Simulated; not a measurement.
A set of 12 reactions (atomization), with CCSD(T)/CBS values in kJ/mol:

| reaction | ΔE |
| --- | --- |
| `[NH2][GeH]([NH2])[NH2]` → Ge• + 7 H• + 3 N• | 3592.1 |
| `B[AsH]C[SiH3]` → As• + B• + C• + 8 H• + Si• | 3779.7 |
| `CCOC=O` → 3 C• + 6 H• + 2 O• | 4528.6 |
| `CB(N)O[SiH3]` → B• + C• + 8 H• + N• + O• + Si• | 4952.6 |
| `OB(O)OC[SiH3]` → B• + C• + 7 H• + 3 O• + Si• | 5099.4 |
| `NC1=CN1` → 2 C• + 4 H• + 2 N• | 2969.6 |
| `ClC(=[Se])CBr` → Br• + 2 C• + Cl• + 2 H• + Se• | 2327.2 |
| `B[SiH](F)BCl` → 2 B• + Cl• + F• + 4 H• + Si• | 3031.1 |
| `[NH2][Al][OH]`• → Al• + 3 H• + N• + O• | 2027.1 |
| `N=C(N)[SiH3]` → C• + 6 H• + 2 N• + Si• | 3464.4 |
| `C[O][Mg][O]C` → 2 C• + 6 H• + Mg (atom) + 2 O• | 4035.4 |
| `F[Si](F)(Cl)[S][GeH2][Cl]` → 2 Cl• + 2 F• + Ge• + 2 H• + S• + Si• | 3156.4 |

Gas-phase electronic energies from the program, PBE0-D4/def2-TZVP geometries. CBS: MP2 limit from def2 TZ/QZ plus the TZ coupled-cluster correction, frozen cores. This one scheme is used for every species, atoms too. DFT in def2-TZVPP. B3LYP here is the variant with VWN-RPA as its local correlation; programs differ in this. Open shells (•) are unrestricted, without spin–orbit coupling. Spin–orbit coupling would lower the free atoms: a little for Al, B, C, Cl, F, O, S, Si; clearly for Br, Ge, Se. For As, Br, Ge, Mg, Se outer-core shells are correlated without core-valence functions, so the limit isn't a true one: a few kJ/mol of doubt a bond, and 10 to 20 or more in all where bonds break to atoms. Scalar relativity is left out up to krypton. Each species was taken in one conformer, which may not be the lowest.

(1) Give the mean, mean absolute and largest difference (level minus CCSD(T)/CBS, kJ/mol) for: PBE-D4, PBE0-D4, ωB97X-V, ωB97M-V, B2PLYP, B3LYP, SCS-MP2/def2-TZVPP, CCSD/def2-TZVPP, CCSD(T)/def2-TZVPP, HF/def2-QZVPP, SCS-MP2/def2-QZVPP, HF/CBS(def2), MP2/CBS(def2), CCSD/CBS(def2). (An estimate is asked.)

The largest T1 diagnostic in the set is 0.018, for Al• (customary mark 0.045).

CCSD(T)/CBS is a level of theory with its own doubt, and the functionals carry their triple-zeta basis error, so these figures describe this set and don't rank the functionals.

Results:

(1) The program gave:
| level | mean | mean absolute | largest |
| --- | --- | --- | --- |
| PBE-D4 | 70.4 | 70.4 | 175.6 |
| PBE0-D4 | -6.1 | 27.9 | 58.4 |
| ωB97X-V | 10.8 | 19.0 | 36.8 |
| ωB97M-V | 5.5 | 19.2 | 34.6 |
| B2PLYP | -41.3 | 41.3 | -88.8 |
| B3LYP | -36.0 | 39.9 | -137.4 |
| SCS-MP2/def2-TZVPP | -52.5 | 52.5 | -68.3 |
| CCSD/def2-TZVPP | -163.4 | 163.4 | -205.1 |
| CCSD(T)/def2-TZVPP | -104.8 | 104.8 | -133.5 |
| HF/def2-QZVPP | -1035.4 | 1035.4 | -1367.2 |
| SCS-MP2/def2-QZVPP | 17.7 | 19.6 | 29.9 |
| HF/CBS(def2) | -1034.4 | 1034.4 | -1366.0 |
| MP2/CBS(def2) | 68.7 | 70.6 | 123.1 |
| CCSD/CBS(def2) | -58.6 | 58.6 | -76.7 |

Wall-clock times of runs on species here (6 to 13 atoms): PBE-D4/def2-TZVPP single point (12 runs), 1.6 to 5.5 s each on 2 to 4 threads, plus one NVIDIA H100 GPU for 2 of the runs; wB97X-V/def2-TZVPP single point (12 runs), 2.9 to 17 s each on 2 to 4 threads, plus one NVIDIA H100 GPU for 2 of the runs; B97M-V/def2-TZVPP single point (8 runs), 5.5 to 17 s each on 2 to 4 threads; MP2/def2-QZVPP single point (12 runs), 3 to 41 s each on 2 to 4 threads, plus one NVIDIA H100 GPU for 3 of the runs; PBE0-D4/def2-TZVP relaxation (12 runs), 15 s to 2.7 min each on 2 to 4 threads, plus one NVIDIA H100 GPU for 3 of the runs; PBE0-D4/def2-TZVP vibrational analysis (8 runs), 42 s to 4.4 min each on 2 to 4 threads, plus one NVIDIA H100 GPU for one of the runs. They ran on various AMD EPYC, Arm Neoverse and Intel Xeon processors (where recorded). Some hosts and some GPUs were shared with other jobs. The program was a development build.
